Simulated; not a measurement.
Coupled-cluster diagnostics for Cu(CO)Me (C₂H₃CuO).

Geometry of the singlet (PBE-D4/def2-SVP):

```
atom   x (Å)   y (Å)   z (Å)
 Cu1   0.211  -0.198   0.511
  C2   0.787  -0.830   2.119
  O3   1.125  -1.234   3.139
  C4  -0.429   0.461  -1.174
  H5  -1.383  -0.029  -1.467
  H6   0.303   0.274  -1.989
  H7  -0.615   1.556  -1.140
```

Correlated methods freeze 12 core orbitals.

Estimate the CCSD(T) correlation energy, the shares of MP2 and (T), T1 and the reference's ⟨S²⟩ for: charge 0, singlet, own geometry in def2-TZVPP; and the rough time on 4 threads of Arm Neoverse V1 on a shared host.


```tsv
state	basis	correlation (eV)	MP2 share (%)	(T) share (%)	T1	⟨S²⟩ (pure)	wall time
charge 0, singlet, own geometry	def2-TZVPP	-29.852	102.1	5.1	0.028	0.00 (0.00)	51 s
```
Customary marks for T1 are 0.02 (closed shells), 0.045 (open shells) and about 0.05 (3d metals). T1 exceeds 0.02 in 1 of 1 rows and 0.045 in 0; the higher it lies, the less the single-reference result can be trusted.
